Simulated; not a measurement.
The gradient vanishes at this geometry of C2H4AlN (point group Cs).

```xyz
8

N      1.3365    -0.1293    -0.0811
Al    -0.8544     2.0027     0.7312
C     -1.0574    -0.3458    -0.0942
C      0.0824     0.3520     0.1223
H      2.1434     0.4373     0.0973
H      1.5066    -1.0650    -0.4168
H     -2.0315     0.1192     0.0962
H     -1.1257    -1.3710    -0.4549
```
Charge 0, spin multiplicity 1.

**Question.** Minimum or saddle, according to B3LYP (VWN5)/def2-TZVP, restricted?

**Answer.** First-order saddle, 197i cm⁻¹. Harmonic wavenumbers (cm⁻¹): 197i, 178, 220, 337, 516, 553, 692, 783, 997, 1091, 1305, 1472, 1588, 1660, 3009, 3111, 3548, 3692. The lowest imaginary mode moves mainly H5, H6. Stepping along it and relaxing lowers the energy by 0.05 kcal/mol: the bonds are kept (that point against this one: another conformation, Al–C–N–H torsions 17/171° against 0/180°), and the point group is then C1 (minimum). Another start of this set ends 7.64 kcal/mol lower than the final point (bonds 2 Al–C, 1 Al–H, 1 Al–N, 1 C–C, 3 C–H, 1 C–N; Cs). The multiplicity was held at 1; other spin states were not compared, and one may lie lower.
